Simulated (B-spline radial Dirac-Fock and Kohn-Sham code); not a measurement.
**Width and fluorescence yield of the N7 (4f7/2) hole, Po to Np**

Level of theory: a relativistic independent-particle model: LDA orbitals of the hole state, radiative multipoles to third order, Auger rates from the Coulomb interaction with a continuum orbital, Dirac-Fock energies; a radial finite-basis atomic code. Free neutral atoms. Recommended widths: Campbell and Papp (2001); yields: xraylib tables.

```tsv
Z	element	Γ (eV)	recommended Γ	ω	Coster-Kronig yield
84	Po	0.157	0.180	0.000193	0.000
85	At	0.138	0.160	0.000269	0.000
86	Rn	0.126	0.160	0.000356	0.000
87	Fr	0.119	0.150	0.000452	0.000
88	Ra	0.116	0.160	0.000547	0.000
89	Ac	0.119	0.170	0.000628	0.000
90	Th	0.131	0.180	0.000670	0.000
91	Pa	0.217	0.250	0.000448	0.000
92	U	?	?	?	?
93	Np	0.344	–	0.000354	0.000
```

Question: What does the model give for U?

Answer: Γ = 0.275 eV, ω = 0.000396, Coster-Kronig yield 0.000; the recommended width is 0.310 eV.

Values without a named source are computed, but for edge energies of neutral atoms, which are taken from tables.
